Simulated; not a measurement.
Results of a calculation; reference values are marked as such.
All-electron atom: Hs II in [Rn] 5f14 6d(up 3.5, down 1.5) 7s2 (fractional occupations, a model configuration).

Level of theory: scalar-relativistic Kohn-Sham, PBE, spin-polarised, spherical densities, finite nucleus; Fermi nuclear charge, rms radius 5.97 fm (estimated from 0.836 A^(1/3) + 0.57 fm) (a radial shooting solver on a logarithmic mesh with Libxc functionals).

Energy parts (eV):
total: -1157159.24
kinetic: 1486148.32
electron-nucleus: -3042260.56
Hartree: 416260.50
exchange-correlation: -17307.50

Orbitals (lengths in bohr, moments of r in powers of bohr; r(max) is where P^2 peaks):
| orbital | occ. | eigenvalue (eV) | <r^4> | <r^2> | r(max) |
|---|---|---|---|---|---|
| 1s down | 1 | -174134.8 | 7.843e-08 | 0.0001598 | 0.005804 |
| 1s up | 1 | -174134.8 | 7.843e-08 | 0.0001598 | 0.005804 |
| 2s up | 1 | -34826.98 | 9.793e-06 | 0.002334 | 0.03683 |
| 2s down | 1 | -34826.92 | 9.793e-06 | 0.002334 | 0.03683 |
| 2p up | 3 | -26838.05 | 0.00001107 | 0.002340 | 0.03347 |
| 2p down | 3 | -26838.00 | 0.00001107 | 0.002340 | 0.03347 |
| 3s up | 1 | -9239.755 | 0.0003466 | 0.01511 | 0.1060 |
| 3s down | 1 | -9239.736 | 0.0003466 | 0.01511 | 0.1060 |
| 3p up | 3 | -7095.650 | 0.0004873 | 0.01764 | 0.1133 |
| 3p down | 3 | -7095.631 | 0.0004873 | 0.01764 | 0.1133 |
| 3d up | 5 | -5689.133 | 0.0003890 | 0.01498 | 0.09360 |
| 3d down | 5 | -5689.096 | 0.0003890 | 0.01498 | 0.09360 |
| 4s up | 1 | -2585.383 | 0.006529 | 0.06771 | 0.2348 |
| 4s down | 1 | -2585.339 | 0.006529 | 0.06771 | 0.2348 |
| 4p up | 3 | -1890.364 | 0.01018 | 0.08396 | 0.2598 |
| 4p down | 3 | -1890.325 | 0.01018 | 0.08396 | 0.2598 |
| 4d up | 5 | -1354.548 | 0.01240 | 0.09054 | 0.2623 |
| 4d down | 5 | -1354.501 | 0.01240 | 0.09054 | 0.2623 |
| 4f up | 7 | -841.8209 | 0.01162 | 0.08286 | 0.2220 |
| 4f down | 7 | -841.7762 | 0.01162 | 0.08286 | 0.2220 |
| 5s up | 1 | -647.9187 | 0.09797 | 0.2657 | 0.4707 |
| 5s down | 1 | -647.8102 | 0.09798 | 0.2657 | 0.4707 |
| 5p up | 3 | -419.4898 | 0.1748 | 0.3520 | 0.5347 |
| 5p down | 3 | -419.3972 | 0.1747 | 0.3520 | 0.5347 |
| 5d up | 5 | -228.2919 | 0.3120 | 0.4596 | 0.5903 |
| 5d down | 5 | -228.2028 | 0.3114 | 0.4594 | 0.5903 |
| 6s up | 1 | -114.8020 | 1.946 | 1.173 | 0.9532 |
| 6s down | 1 | -114.3294 | 1.924 | 1.167 | 0.9520 |
| 6p up | 3 | -57.3945 | 5.152 | 1.871 | 1.161 |
| 6p down | 3 | -56.4797 | 5.084 | 1.857 | 1.157 |
| 5f up | 7 | -53.0415 | 1.015 | 0.7560 | 0.6696 |
| 5f down | 7 | -52.8197 | 0.9956 | 0.7507 | 0.6694 |
| 7s up | 1 | -16.1041 | 83.74 | 7.488 | 2.269 |
| 7s down | 1 | -15.1722 | 90.70 | 7.757 | 2.290 |
| 6d up | 3.5 | -14.6598 | 33.25 | 4.390 | 1.572 |
| 6d down | 1.5 | -13.4862 | 35.99 | 4.513 | 1.568 |

The highest occupied level is 6d down at -13.486 eV. Spin moment in Bohr magnetons: 2. The density falls to 0.001 e/bohr^3 at r = 4.31 bohr. The electron density at the nucleus is 2.821e+07 e/bohr^3 (large components only).

Run time: the run behind this needed 0.38 s (wall time) on one thread (processor not recorded).
